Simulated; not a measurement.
Species: Ba II. Configuration: [Xe] 6p1 (not the ground configuration).

Calculated with a radial shooting solver on a logarithmic mesh with Libxc functionals: Dirac Kohn-Sham, LDA (Slater exchange, Perdew-Wang correlation), spin-unpolarised, spherical densities, finite nucleus; open shells fill j = l - 1/2 first; Fermi nuclear charge, rms radius 4.8378 fm.

Energy parts (hartree):
part                       energy
total                  -8132.4366
kinetic                 8678.5488
electron-nucleus      -19769.9535
Hartree                 3150.6570
exchange-correlation    -191.6890

Orbitals (lengths in bohr, moments of r in powers of bohr; r(max) is where P^2 peaks):
orbital	occ.	eigenvalue (hartree)	<r>	r(max)	<r^4>	<1/r>
1s1/2	2	-1366.834	0.02560	0.01644	2.080e-06	60.64
2s1/2	2	-216.2137	0.1094	0.09311	0.0003468	14.24
2p1/2	2	-203.7894	0.09197	0.07108	0.0002191	14.23
2p3/2	4	-189.7794	0.09796	0.07616	0.0002689	12.99
3s1/2	2	-45.82029	0.2921	0.2669	0.01447	5.113
3p1/2	2	-40.59251	0.2818	0.2533	0.01357	5.029
3p3/2	4	-37.88590	0.2938	0.2645	0.01586	4.719
3d3/2	4	-28.67444	0.2645	0.2131	0.01241	4.583
3d5/2	6	-28.09679	0.2683	0.2163	0.01303	4.504
4s1/2	2	-9.17835	0.6742	0.6253	0.3853	2.105
4p1/2	2	-7.27731	0.6970	0.6371	0.4606	2.001
4p3/2	4	-6.70849	0.7247	0.6616	0.5377	1.898
4d3/2	4	-3.59762	0.7952	0.6908	0.8908	1.672
4d5/2	6	-3.50103	0.8053	0.6991	0.9370	1.646
5s1/2	2	-1.48684	1.632	1.467	13.27	0.8131
5p1/2	2	-0.98853	1.848	1.618	23.07	0.7110
5p3/2	4	-0.90961	1.932	1.688	27.61	0.6756
5d3/2	0	-0.29582	3.010	2.368	202.2	0.4302
5d5/2	0	-0.28979	3.059	2.405	215.4	0.4228
6s1/2	0	-0.30594	4.256	3.791	602.7	0.2978
6p1/2	1	-0.21247	5.166	4.634	1299	0.2430
6p3/2	0	-0.20340	5.346	4.819	1477	0.2343
7p1/2	0	-0.07660	10.46	10.10	21490	0.1258
7p3/2	0	-0.07357	10.79	10.41	24230	0.1217

The highest occupied level is 6p1/2 at -5.782 eV. The configuration is held as typed, so some empty levels lie below it. The density falls to 0.001 e/bohr^3 at r = 4.73 bohr. Summed over all electrons, <r^2> = 74.23 bohr^2, which gives a Langevin (diamagnetic) susceptibility term of -58.8 x 10^-6 cm^3/mol.

Run time: the run behind this took 0.19 s of wall time on one thread (processor not recorded).
